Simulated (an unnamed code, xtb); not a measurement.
## Isomers of C4H10P2S in order of energy

5 gas-phase structures of C4H10P2S, from a drawn sample of its isomers (lower ones may exist). Each was relaxed with GFN2-xTB; where two conformers were screened, the lower at r2SCAN-D4/def2-SVP is listed:

A. `S=[PH]1CCPCC1`, a singlet
B. `C/C=C\[P@H](=S)CP`, a singlet
C. `C=C[P@H](=S)CCP`, a singlet
D. `C[C@@H]1[C@@H](C)P1(P)=S`, a singlet
E. `C=CC[P@](C)(P)=S`, a singlet

Q: Which do you expect lowest at r2SCAN-D4/def2-SVP, and how would the others follow?

A: Calculated order at r2SCAN-D4/def2-SVP: A (0.0), E (12.8), D (18.4), B (24.2), C (27.6) kcal/mol.

Energies above the lowest of each column, in kcal/mol; the last columns are at PBE-D3(BJ)/def2-SVP geometries and were run for some of them only (a dash: not run or not comparable):

| structure | GFN2-xTB | HF/STO-3G | r2SCAN-D4/def2-SVP | PBE-D3(BJ)/def2-SVP | CCSD(T)/def2-SVP + ΔMP2/def2-TZVPP |
| --- | --- | --- | --- | --- | --- |
| A | 0.0 | 0.0 | 0.0 | 0.0 | 0.0 |
| E | 17.7 | 41.7 | 12.8 | 10.6 | 10.6 |
| D | 18.0 | 35.5 | 18.4 | 16.4 | – |
| B | 26.5 | 51.8 | 24.2 | – | – |
| C | 29.1 | 55.3 | 27.6 | – | – |

Every level run on A puts it lowest or level with the lowest. Some further structures that were screened fall inside this span and aren't listed. Flexible structures stand in one conformer each, not always the lowest. Frequencies (GFN2-xTB) were run for A, E alone. ΔMP2 is the change of the MP2 energy from the smaller to the larger basis.

Over these structures GFN2-xTB departs from r2SCAN-D4/def2-SVP by 1.5 kcal/mol on average once a common shift is removed. The r2SCAN-D4/def2-SVP energy: about 2.9 s on a shared host (unnamed code).

Hardware used for the timed runs behind this: 4 threads of Arm Neoverse V1. The machines were shared with other jobs. The unnamed code was a development build.
